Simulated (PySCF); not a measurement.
C₂H₇GeP.
Atom-mapped SMILES: `[CH2:1]=[CH:2][GeH2:3][PH2:4]` (hydrogens: H5, H6 on C1; H7 on C2; H8, H9 on Ge3; H10, H11 on P4)

Structure used (PBE0-D3(BJ)/def2-SVP), in Å, numbered top down from 1:
```
atom  x, y, z in Å
C1    -1.9758    0.1024   -0.0929
C2    -0.8594   -0.6032   -0.2948
Ge3    0.7368   -0.3938    0.7858
P4     2.5274    0.4811   -0.4245
H5    -2.8592   -0.0143   -0.7312
H6    -2.0620    0.8311    0.7214
H7    -0.8245   -1.3166   -1.1279
H8     0.4210    0.5721    1.9442
H9     1.2001   -1.7504    1.3533
H10    1.7064    1.4249   -1.1157
H11    2.4090   -0.4982   -1.4599
```

The calculation used PBE0-D3(BJ)/def2-SVP geometry optimisation, gas phase in PySCF 2.14.0.

Masses are those of the commonest isotopes; rigid-rotor values at the optimised geometry. The values belong to one conformer with, in the numbering `[CH2:1]=[CH:2][GeH2:3][PH2:4]`, C1–C2–Ge3–P4 -114°, C2–Ge3–P4–H 41° and -52°.

Problem. Give the principal moments of inertia and the rotational constants in MHz.

Solution. Ia = 73.20, Ib = 266.20, Ic = 312.12 u·Å²; 505379 MHz·u·Å²/I gives A = 6904, B = 1898, C = 1619 MHz.

Problem. What kind of rotor is it?

Solution. An asymmetric top. Ray's parameter κ = (2B − A − C)/(A − C) = -0.894; −1 is the prolate and +1 the oblate limit.

Problem. What does the inertial defect say?

Solution. Not planar: Δ = Ic − Ia − Ib = -27.28 u·Å². For a rigid frame Δ = −2 Σ m c², so Σ m c² = 13.64 u·Å² lies off the ab plane: 9.20 from hydrogen and 4.44 from heavier atoms. The atom farthest from that plane is 1.51 Å away.

Problem. Give the other two planar moments, Paa and Pbb, and the rms extents of the mass along the axes.

Solution. Paa = Σ m a² = (Ib + Ic − Ia)/2 = 252.56 and Pbb = Σ m b² = (Ia + Ic − Ib)/2 = 59.56 u·Å². With the mass M = 135.95 u, the rms extents √(P/M) along a, b and c are 1.36, 0.66, 0.32 Å.

Problem. List the rotational levels J(Ka,Kc) to J = 3 (MHz).

Solution. Above 0(0,0):
J = 1: 1(0,1) 3518, 1(1,1) 8524, 1(1,0) 8803
J = 2: 2(0,2) 10542, 2(1,2) 15280, 2(1,1) 16118, 2(2,1) 31136, 2(2,0) 31147
J = 3: 3(0,3) 21049, 3(1,3) 25407, 3(1,2) 27082, 3(2,2) 41689, 3(2,1) 41745, 3(3,1) 67424, 3(3,0) 67424

Problem. Which lines would a microwave search look for?

Solution. The dipole components are |μa| = 1.29 D, |μb| = 0.67 D, |μc| = 0.33 D. Intensities carry the squares of the components, which stand as 1.00 : 0.27 : 0.07 (a : b : c). Some lines, for components of 0.1 D or more:

```json
{"type": "a", "branch": "Q", "J(Ka,Kc)": "2(1,1) ← 2(1,2)", "MHz": "838", "lower level (cm⁻¹)": "0.510"}
{"type": "b", "branch": "R", "J(Ka,Kc)": "2(0,2) ← 1(1,1)", "MHz": "2018", "lower level (cm⁻¹)": "0.284"}
{"type": "a", "branch": "R", "J(Ka,Kc)": "1(0,1) ← 0(0,0)", "MHz": "3518", "lower level (cm⁻¹)": "0.000"}
{"type": "c", "branch": "Q", "J(Ka,Kc)": "2(1,2) ← 2(0,2)", "MHz": "4738", "lower level (cm⁻¹)": "0.352"}
{"type": "c", "branch": "Q", "J(Ka,Kc)": "1(1,1) ← 1(0,1)", "MHz": "5006", "lower level (cm⁻¹)": "0.117"}
{"type": "b", "branch": "Q", "J(Ka,Kc)": "1(1,0) ← 1(0,1)", "MHz": "5285", "lower level (cm⁻¹)": "0.117"}
{"type": "b", "branch": "Q", "J(Ka,Kc)": "2(1,1) ← 2(0,2)", "MHz": "5576", "lower level (cm⁻¹)": "0.352"}
{"type": "a", "branch": "R", "J(Ka,Kc)": "2(1,2) ← 1(1,1)", "MHz": "6756", "lower level (cm⁻¹)": "0.284"}
{"type": "a", "branch": "R", "J(Ka,Kc)": "2(0,2) ← 1(0,1)", "MHz": "7024", "lower level (cm⁻¹)": "0.117"}
{"type": "a", "branch": "R", "J(Ka,Kc)": "2(1,1) ← 1(1,0)", "MHz": "7315", "lower level (cm⁻¹)": "0.294"}
{"type": "b", "branch": "R", "J(Ka,Kc)": "1(1,1) ← 0(0,0)", "MHz": "8524", "lower level (cm⁻¹)": "0.000"}
{"type": "c", "branch": "R", "J(Ka,Kc)": "1(1,0) ← 0(0,0)", "MHz": "8803", "lower level (cm⁻¹)": "0.000"}
{"type": "b", "branch": "R", "J(Ka,Kc)": "2(1,2) ← 1(0,1)", "MHz": "11762", "lower level (cm⁻¹)": "0.117"}
{"type": "c", "branch": "R", "J(Ka,Kc)": "2(1,1) ← 1(0,1)", "MHz": "12600", "lower level (cm⁻¹)": "0.117"}
{"type": "c", "branch": "Q", "J(Ka,Kc)": "2(2,1) ← 2(1,1)", "MHz": "15018", "lower level (cm⁻¹)": "0.538"}
{"type": "b", "branch": "Q", "J(Ka,Kc)": "2(2,0) ← 2(1,1)", "MHz": "15029", "lower level (cm⁻¹)": "0.538"}
{"type": "b", "branch": "Q", "J(Ka,Kc)": "2(2,1) ← 2(1,2)", "MHz": "15856", "lower level (cm⁻¹)": "0.510"}
{"type": "b", "branch": "R", "J(Ka,Kc)": "2(2,1) ← 1(1,0)", "MHz": "22333", "lower level (cm⁻¹)": "0.294"}
{"type": "c", "branch": "R", "J(Ka,Kc)": "2(2,0) ← 1(1,0)", "MHz": "22344", "lower level (cm⁻¹)": "0.294"}
{"type": "c", "branch": "R", "J(Ka,Kc)": "2(2,1) ← 1(1,1)", "MHz": "22612", "lower level (cm⁻¹)": "0.284"}
{"type": "b", "branch": "R", "J(Ka,Kc)": "2(2,0) ← 1(1,1)", "MHz": "22623", "lower level (cm⁻¹)": "0.284"}
```

Problem. Estimate the classical rotational partition function at 25 K, 100 K and 298.15 K.

Solution. Point group C1, symmetry number σ = 1; q = (√π/σ)·√((kT/h)³/(ABC)), k/h = 20836.6 MHz/K: 4570 at 25 K, 36600 at 100 K, 188000 at 298.15 K.

Stationary, but not proved a minimum. Zero-point vibration and centrifugal distortion are left out.

Cost: the PBE0-D3(BJ)/def2-SVP geometry optimisation behind this (11 atoms in its input) took 44 s on one thread of AMD EPYC 7B13, with a peak memory of 0.48 GiB. The host was shared, so the time is rough.
